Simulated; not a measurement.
Results of a calculation; reference values are marked as such.
All-electron atom: Al3+ in [Ne].

Code: a radial shooting solver on a logarithmic mesh with Libxc functionals. Model: scalar-relativistic Kohn-Sham, BLYP, spin-polarised, spherical densities, point nucleus.

Energy parts (hartree):
part                      energy
total                 -240.86775
kinetic                241.35705
electron-nucleus      -563.11065
Hartree                 98.75211
exchange-correlation   -17.86625

Orbitals (lengths in bohr, moments of r in powers of bohr):
orbital  occ.  eigenvalue (hartree)  <1/r>     <r>
1s          2             -56.88861  12.63  0.1202
2s          2              -5.23653  2.348  0.6235
2p          6              -3.82857  2.225  0.5975

The highest occupied level is 2p at -104.18 eV. Summed over all electrons, <r^2> = 3.684 bohr^2, which gives a Langevin (diamagnetic) susceptibility term of -2.92 x 10^-6 cm^3/mol. The density falls to 0.001 e/bohr^3 at r = 1.98 bohr.

Run time: the calculation behind this needed 0.08 s (wall time) on one thread of Arm Neoverse V2. The host was shared with other jobs.
